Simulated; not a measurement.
BFH2 (SMILES BF), charge 0, multiplicity 1, relaxed at each level with the program; harmonic frequencies from differences of analytic forces, average atomic masses, frozen cores.

| level | B1–F2 (Å) | B1–H3 (Å) | B1–H4 (Å) | F2–B1–H3 (°) | F2–B1–H4 (°) | H3–B1–H4 (°) | dipole (D) |
|---|---|---|---|---|---|---|---|
| HF/def2-TZVPP | 1.3063 | 1.1890 | 1.1890 | 118.2 | 118.2 | 123.6 | 0.96 |
| PBE/def2-TZVPP | 1.3290 | 1.2034 | 1.2034 | 117.6 | 117.6 | 124.7 | 0.64 |
| r2SCAN/def2-TZVPP | 1.3202 | 1.1961 | 1.1961 | 117.7 | 117.7 | 124.6 | 0.68 |
| B3LYP/def2-TZVPP | 1.3213 | 1.1919 | 1.1919 | 117.8 | 117.8 | 124.4 | 0.77 |
| PBE0/def2-TZVPP | 1.3165 | 1.1968 | 1.1968 | 117.8 | 117.8 | 124.4 | 0.74 |
| wB97X-V/def2-TZVPP | 1.3242 | 1.1972 | 1.1972 | 117.7 | 117.7 | 124.6 | 0.79 |
| MP2/cc-pVTZ | 1.3217 | 1.1890 | 1.1890 | 117.9 | 117.9 | 124.2 | 0.76 |
| CCSD(T)/cc-pVDZ | 1.3399 | 1.2085 | 1.2085 | 117.7 | 117.7 | 124.5 | 0.68 |
| CCSD(T)/cc-pVTZ | 1.3206 | 1.1929 | 1.1929 | 117.9 | 117.9 | 124.1 | 0.74 |
